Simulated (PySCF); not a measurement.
Chlorogermylene, ClGeH (singlet state).
Bonds: Cl1–Ge2. Hydrogens: H3 on Ge2.

All values: PBE0/pcSseg-1 and PBE0/def2-SVPD (PySCF, non-relativistic), on one gas-phase PBE0-D3(BJ)/def2-SVP geometry that isn't relaxed in the solvent. The solvent is an IEF-PCM continuum (Bondi radii, 1.10 Å for H, scaled by 1.2). Specific hydrogen bonds and non-electrostatic terms are outside this model. Spin–orbit coupling is left out although an atom past zinc is present.

Gas phase at PBE0/pcSseg-1: HOMO -7.26 eV, LUMO -3.18 eV, dipole 1.97 D.

Task: What does the continuum do to the energy, the frontier levels and the dipole at PBE0/pcSseg-1 in benzene?

Result: 
```json
{"solvent": "benzene", "ε": "2.271", "E(solvent) − E(gas) (kcal/mol)": "-1.14", "polarisation term (kcal/mol)": "-1.24", "distortion of the solute (kcal/mol)": "0.10", "HOMO (eV)": "-7.21", "LUMO (eV)": "-3.05", "dipole (D)": "2.27"}
```

Polarisation term: ½ Σ q·V over the induced surface charges. Distortion: the rise of the solute's own energy as its density leaves the gas-phase optimum.

Task: Which radius a makes the point-dipole formula ΔE = −[(ε − 1)/(2ε + 1)]·μ²/a³ give the value in benzene, with the gas-phase dipole?

Result: μ = 0.774 au and |ΔE| = 0.00182 Eh give a = 2.24 Å; the farthest nucleus lies 1.59 Å from the centroid of the nuclei. The formula assumes a rigid point dipole at the centre of a sphere.

Task: Which Hirshfeld charges (PBE0/pcSseg-1) respond most in benzene (means over atoms taken as equivalent)?

Result: 
```json
{"atoms": "Cl1", "environment": "chlorine bonded to Ge", "gas (e)": "-0.189", "solvent (e)": "-0.206", "change": "-0.017"}
{"atoms": "Ge2", "environment": "germanium bonded to Cl and H", "gas (e)": "+0.306", "solvent (e)": "+0.323", "change": "+0.017"}
{"atoms": "H3", "environment": "Ge–H hydrogen", "gas (e)": "-0.117", "solvent (e)": "-0.117", "change": "0.000"}
```

Task: Which Mayer bond orders change most in benzene?

Result: 
```json
{"bond": "Cl1–Ge2", "length (Å)": "2.193", "gas": "1.038", "solvent": "1.001", "change": "-0.037"}
{"bond": "Ge2–H3", "length (Å)": "1.604", "gas": "0.933", "solvent": "0.934", "change": "+0.001"}
```

Task: How do the nuclear quadrupole coupling constants eQVzz/h respond in benzene?

Result: 
| nucleus | Q (barn) | gas (MHz) | solvent (MHz) | η gas | η solvent |
| --- | --- | --- | --- | --- | --- |
| 35Cl at Cl1 | -0.0817 | 33.03 | -32.22 | 1.00 | 0.96 |
| 73Ge at Ge2 | -0.196 | -199.67 | 200.34 | 0.99 | 0.99 |

With η near 1 two principal values are almost equal in size and opposite in sign, so the sign of the constant can flip.

Gas phase at PBE0/def2-SVPD: HOMO -7.23 eV, LUMO -3.14 eV, dipole 1.88 D.

Task: What does the continuum do to the energy, the frontier levels and the dipole at PBE0/def2-SVPD in benzene?

Result: 
```
solvent      ε  E(solvent) − E(gas) (kcal/mol)  polarisation term (kcal/mol)  distortion of the solute (kcal/mol)  HOMO (eV)  LUMO (eV)  dipole (D)
benzene  2.271                           -1.12                         -1.21                                 0.09      -7.18      -3.01        2.19
```

Task: How does the static polarisability (PBE0/def2-SVPD, frozen core, with the continuum's full static response) change?

Result: 
```json
{"medium": "gas", "isotropic (au)": "48.6", "principal values (au)": "38.0, 46.7, 61.1", "⟨r²⟩ of the electrons (bohr²)": "271.7"}
{"medium": "benzene", "isotropic (au)": "55.6", "principal values (au)": "42.6, 54.3, 70.0", "⟨r²⟩ of the electrons (bohr²)": "271.7"}
```

The isotropic value in benzene is 1.14 times the gas-phase one; no cavity-field correction is applied. ⟨r²⟩ is taken about the centre of nuclear charge.

Hardware: one thread, AMD EPYC (x86_64) (shared host). Cost: 7.2 s, 0.33 GiB resident at most. This is the whole shielding run at PBE0/pcSseg-1 in benzene, SCF included.
